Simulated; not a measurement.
Charge is removed step by step from the 6s1/2 level of Md2+, starting from [Rn] 5f13. Method: Dirac Kohn-Sham, PBE, spin-unpolarised, spherical densities, finite nucleus; open shells fill j = l - 1/2 first; Fermi nuclear charge, rms radius 5.89 fm (estimated from 0.836 A^(1/3) + 0.57 fm); computed with a radial shooting solver on a logarithmic mesh with Libxc functionals.

removed (e)  E - E(0) (eV)  eigenvalue (eV)  E minus straight line (eV)
0                    0.000          -76.223                       0.000
0.1                  7.693          -77.630                      -0.649
0.2                 15.526          -79.049                      -1.157
0.3                 23.503          -80.480                      -1.523
0.4                 31.623          -81.922                      -1.745
0.5                 39.888          -83.375                      -1.822
0.6                 48.298          -84.839                      -1.753
0.7                 56.856          -86.312                      -1.537
0.8                 65.561          -87.795                      -1.174
0.9                 74.415          -89.287                      -0.662
1                   83.419          -90.788                       0.000

Removing the whole electron costs 83.419 eV by Delta-SCF, against 76.223 eV from minus the eigenvalue at the starting occupation. Slater's transition state (half an electron removed) gives 83.375 eV. Integrating minus the eigenvalue over the occupation (Janak's theorem) gives 83.419 eV. The mean slope of the eigenvalue, de/dn, is 14.6 eV per electron.

Run times: 11 timed runs behind this took 0.26 s of wall time each, on one thread (processor not recorded).
